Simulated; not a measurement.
Species: Xe IV. Configuration: [Kr] 4d10 5s2 5p3. Calculated with a radial shooting solver on a logarithmic mesh with Libxc functionals: scalar-relativistic Kohn-Sham, PBEsol, spin-unpolarised, spherical densities, finite nucleus; Fermi nuclear charge, rms radius 4.7859 fm.

Normalised radial functions P(r) = r R(r), r in bohr:

```
   r/bohr * 4d (the largest magnitude, 1.16, reaches the edge; | marks zero)
 0.002488                             *
 0.003292                             *
 0.004356                             *
 0.005764                             *
 0.007626                             *
  0.01009                             *
  0.01335                             *
  0.01767                             *
  0.02337                             *
  0.03093                             |*
  0.04092                             | *
  0.05414                             |  *
  0.07164                             |     *
  0.09478                             |        *
   0.1254                             |            *
   0.1659                             |              *
   0.2196                             |             *
   0.2905                             |      *
   0.3875                       *     |
   0.5127          *                  |
   0.6783  *                          |
   0.8975   *                         |
    1.188           *                 |
    1.571                    *        |
    2.079                          *  |
    2.751                            *|
     3.64                             *
    4.816                             *
    6.372                             *
```

4d: eigenvalue -92.825 eV, 1 radial node at r = 0.343 bohr, <r> = 0.873 bohr, 90 % of the charge inside 1.32 bohr.

The run behind this took 0.11 s on one thread of Arm Neoverse V2. The host was shared with other jobs, which can slow a run.
